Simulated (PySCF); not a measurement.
A PySCF script (with the pyscf-properties extension) for the NMR shieldings of `[CH2]([SiH3])[GeH2][N]([SiH3])[SiH2]P`, CH$_{14}$GeNPSi$_{3}$, on a PBE0-D3(BJ)/def2-SVP geometry:

```python
import basis_set_exchange as bse
import numpy as np
from pyscf import gto, dft
from pyscf.prop import nmr

atoms = """
Si    2.380469    0.680667   -0.145266
C     2.351688   -1.132458    0.371518
Ge    0.651693   -1.988261   -0.064240
N    -0.729114   -0.775499    0.260245
Si   -1.141986   -0.404797    1.920981
Si   -1.599592    0.003377   -1.041871
P    -1.340965    2.256940   -0.919888
H     1.829052    0.821846   -1.528560
H     1.562059    1.505598    0.790369
H     3.782678    1.202626   -0.141121
H     2.538744   -1.217047    1.454372
H     3.157957   -1.681477   -0.142889
H     0.403281   -3.237112    0.805297
H     0.587811   -2.333362   -1.562699
H    -0.454494   -1.395129    2.805431
H    -2.621847   -0.488617    2.126547
H    -0.704909    0.968930    2.322860
H    -1.034250   -0.444611   -2.349461
H    -3.052289   -0.360053   -0.991549
H    -2.218114    2.381826    0.203479
H    -2.393026    2.485785   -1.863034
"""
names = dict.fromkeys(["Si", "C", "Ge", "N", "P", "H"], "pcSseg-1")
basis = {el: gto.basis.parse(bse.get_basis(n, elements=[el], fmt="nwchem")) for el, n in names.items()}
mol = gto.M(atom=atoms, basis=basis, charge=0, verbose=0)
mf = dft.RKS(mol, xc="GGA_XC_KT2")
mf.grids.level = 2
mf.grids.alignment = dft.numint.BLKSIZE   # the property module wants whole blocks of grid points
mf.conv_tol = 1e-9
mf.kernel()

calc = nmr.RKS(mf)   # GIAO
sigma = calc.kernel()   # uncoupled for a functional without exact exchange
for i, s in enumerate(sigma):   # ppm
    print("%2d %-2s %9.2f" % (i, mol.atom_pure_symbol(i), np.trace(s) / 3))
```

Question: What are the results?

Answer: 
```
 0 Si    426.50
 1 C     187.78
 2 Ge   1326.01
 3 N     252.61
 4 Si    407.69
 5 Si    372.04
 6 P     589.48
 7 H      26.96
 8 H      26.89
 9 H      26.88
10 H      30.64
11 H      31.16
12 H      25.75
13 H      26.10
14 H      26.41
15 H      26.27
16 H      26.23
17 H      25.80
18 H      25.19
19 H      29.15
20 H      29.77
```

These numbers come from an equivalent density-fitted implementation of the same equations, which agrees with the script to about 0.01 ppm for H and up to a few tenths of a ppm for heavy atoms, so last digits may differ.

Question: Turn these shieldings into chemical shifts. Chemical shifts δ = σref − σ; ²⁹Si (σ = 361.05 ppm) and ¹³C (σ = 183.22 ppm) and ¹H (σ = 31.18 ppm) vs TMS; ⁷³Ge (σ = 1323.40 ppm) against GeMe4; ¹⁵N (σ = 264.30 ppm) vs NH3; ³¹P (σ = 325.43 ppm) vs H3PO4, all at this level.

Answer: Averaging equivalent atoms: Si 5: -11.0; Si 4: -46.6; Si 0: -65.5; C 1: -4.6; Ge 2: -3; N 3: 11.7; P 6: -264.1; H 17/18: 5.68; H 12/13: 5.25; H 14/15/16: 4.88; H 7/8/9: 4.27; H 19/20: 1.72; H 10/11: 0.28 ppm. Experimental scales use liquid or dissolved standards, which lie at an offset from isolated NH3 (liquid NH3: subtract about 20 ppm) and H3PO4.

Relativistic effects, spin–orbit coupling among them, are left out; they matter for Ge and for the light atoms bonded to it.

Size and cost of the density-fitted run: 241 basis functions, 70 s wall time on 1 thread of an x86-64 server CPU, shared host.
